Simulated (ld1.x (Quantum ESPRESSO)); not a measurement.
## carbon: PAW pseudisation with LDA (PZ), scalar-relativistic reference atom.

ld1.x (Quantum ESPRESSO) 7.5 was run on this input:

```
&input
   title='C', zed=6., rel=1, dft='PZ', iswitch=3,
   config='[He] 2s2 2p1.5 3d-2',
   nld=3, rlderiv=1.50, eminld=-3.0, emaxld=5.0, deld=0.02
 /
 &inputp
   pseudotype=3, lpaw=.true., tm=.true., lloc=-1, rcloc=0.95,
   nlcc=.true., new_core_ps=.true., rcore=0.60,
   which_augfun='PSQ', rmatch_augfun_nc=.true.,
   file_pseudopw='C.UPF', file_wfcaegen='ae.wfc', file_wfcncgen='nc.wfc', file_beta='beta', file_chi='chi', file_wfcusgen='us.wfc'
 /
6
2S  1  0   2.00   0.00  0.75  1.00  0.0
2S  1  0   0.00  -0.55  0.75  1.00  0.0
2P  2  1   1.50   0.00  1.10  1.35  0.0
2P  2  1   0.00  -0.50  1.10  1.35  0.0
3D  3  2  -2.00   0.05  1.00  1.15  0.0
3D  3  2  -2.00   1.35  1.00  1.15  0.0
 &test
   configts(1)='2s2 2p1.5'
 /
```

Command:

```bash
ld1.x < C.in > C.out
```

Output (shortened: banner, matrices, multipoles, cross overlaps and the repeated all-electron block are left out):

```
Program LD1 v.7.5
     --------------------------- All-electron run ----------------------------

     C
     scalar relativistic calculation

     atomic number is  6.00
     dft =PZ   lsd =0 sic =0 latt =0  beta=0.20 tr2=1.0E-14
     Exchange-correlation= PZ
                           (   1   1   0   0   0   0   0)
     mesh =1073 r(mesh) = 100.30751 a.u. xmin = -7.00 dx = 0.01250
     1 Ry =  13.60569312 eV, c = 137.03599908

     n l     nl                  e(Ry)          e(Ha)          e(eV)
     1 0     1S 1( 2.00)       -20.4061       -10.2031      -277.6391
     2 0     2S 1( 2.00)        -1.4147        -0.7074       -19.2482
     2 1     2P 1( 1.50)        -0.7973        -0.3986       -10.8473

     final scf error:  9.2E-15 reached in  33 iterations

     Etot =     -74.584754 Ry,     -37.292377 Ha,   -1014.777269 eV

     Ekin =      74.196987 Ry,      37.098494 Ha,    1009.501440 eV
     Encl =    -172.272213 Ry,     -86.136106 Ha,   -2343.882862 eV
     Eh   =      32.651645 Ry,      16.325823 Ha,     444.248265 eV
     Exc  =      -9.161173 Ry,      -4.580587 Ha,    -124.644112 eV

     normalization and overlap integrals

     s(1S/1S) =  1.000000  <r> =   0.2726  <r2> =    0.1007  r(max) =   0.1752
     s(2S/2S) =  1.000000  <r> =   1.5272  <r2> =    2.8030  r(max) =   1.2011
     s(2P/2P) =  1.000000  <r> =   1.6261  <r2> =    3.3756  r(max) =   1.1425

     ------------------------ End of All-electron run ------------------------

     --------------------- Generating PAW atomic setup --------------------

      Generating local potential from pseudized AE potential:
      Matching radius rcloc =   0.9500

      Local pseudo, rcloc= 0.959 Estimated cut-off energy=    25.43 Ry

      Computing core charge for nlcc:

       r > 0.60 : true rho core
      Core charge pseudized with two Bessel functions
      Integrated core pseudo-charge :   0.90
      Wfc-us  2S rcutus= 1.008  Estimated cut-off energy=    41.93 Ry
      Wfc-us  2S rcutus= 1.008  Estimated cut-off energy=    43.17 Ry
      Wfc-us  2P rcutus= 1.361  Estimated cut-off energy=    41.00 Ry
      Wfc-us  2P rcutus= 1.361  Estimated cut-off energy=    41.82 Ry
      Wfc-us  3D rcutus= 1.143  Estimated cut-off energy=    78.05 Ry
      Wfc-us  3D rcutus= 1.143  Estimated cut-off energy=    79.21 Ry

     Required augmentation: PSQ   radius:    1.350000

     Q pseudized with Bessel functions
     Expected ecutrho=     437.5290 due to l1=  0   l2=  2

     Estimated PAW energy =  -16.780670 Ryd

     ------------------- End of pseudopotential generation -------------------

     Computing logarithmic derivative in   1.49483
     Computing logarithmic derivative in   1.49483
     Computing the partial wave expansion
     R is outside the sphere for l=    0 j= 0.00
     R is outside the sphere for l=    0 j= 0.00
     R is outside the sphere for l=    1 j= 0.00
     R is outside the sphere for l=    1 j= 0.00
     R is outside the sphere for l=    2 j= 0.00
     R is outside the sphere for l=    2 j= 0.00

     ---------------------- Testing the pseudopotential ----------------------

     C
     scalar relativistic calculation

     atomic number is  6.00   valence charge is  4.00
     dft = SLA  PZ   NOGX NOGC   lsd =0 sic =0 latt =0  beta=0.20 tr2=1.0E-14
     mesh =1073 r(mesh) = 100.30751 xmin = -7.00 dx = 0.01250

     n l     nl             e AE (Ry)        e PS (Ry)    De AE-PS (Ry)
     1 0     2S   1( 2.00)       -1.41471       -1.41473        0.00001
     2 1     2P   1( 1.50)       -0.79726       -0.79726        0.00000

     eps = 3.8E-16  iter =  6

     Etot =     -74.584754 Ry,     -37.292377 Ha,   -1014.777269 eV
     Etotps =   -16.780699 Ry,      -8.390349 Ha,    -228.313037 eV

     Ekin =      11.248597 Ry,       5.624298 Ha,     153.044955 eV
     Encl =     -26.005951 Ry,     -13.002976 Ha,    -353.828995 eV
     Ehrt =       7.137828 Ry,       3.568914 Ha,      97.115098 eV
     Ecxc =      -9.161172 Ry,      -4.580586 Ha,    -124.644095 eV
     (Ecc =      -1.546853 Ry,      -0.773426 Ha,     -21.046006 eV)

     ---------------------- End of pseudopotential test ----------------------
```

Generation and configuration tests took about 0.7 s on one core of a shared server CPU.
